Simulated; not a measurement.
The numbers below are computed, except where a source is named.
Rn III, configuration [Hg] 6p4. Code: a radial shooting solver on a logarithmic mesh with Libxc functionals. Model: Dirac Kohn-Sham, Slater X-alpha with alpha = 0.88, spin-unpolarised, spherical densities, finite nucleus; open shells are shared between the two j in proportion to 2j + 1; Fermi nuclear charge, rms radius 5.6915 fm.

Unscreened Slater integrals over Kohn-Sham orbitals (hartree). Large and small components are both included.

integral            value
F0(6p3/2,6p3/2)   0.40032
F2(6p3/2,6p3/2)   0.21958
F0(6p3/2,6p1/2)   0.42062
G2(6p3/2,6p1/2)   0.22167
F0(6p3/2,6s1/2)   0.44163
G1(6p3/2,6s1/2)   0.26526
F0(6p3/2,5d5/2)   0.48990
F2(6p3/2,5d5/2)   0.15812
G1(6p3/2,5d5/2)  0.050657
G3(6p3/2,5d5/2)  0.046790
F0(6p1/2,6p1/2)   0.44595
F0(6p1/2,6s1/2)   0.47290
G1(6p1/2,6s1/2)   0.32171
F0(6p1/2,5d5/2)   0.53772
G3(6p1/2,5d5/2)  0.069909
F0(6s1/2,6s1/2)   0.50720
F0(6s1/2,5d5/2)   0.59659
G2(6s1/2,5d5/2)   0.11652
F0(5d5/2,5d5/2)   0.84171
F2(5d5/2,5d5/2)   0.44470
F4(5d5/2,5d5/2)   0.30039

Run time: the calculation behind this took 0.16 s (wall time) on one thread (processor not recorded).
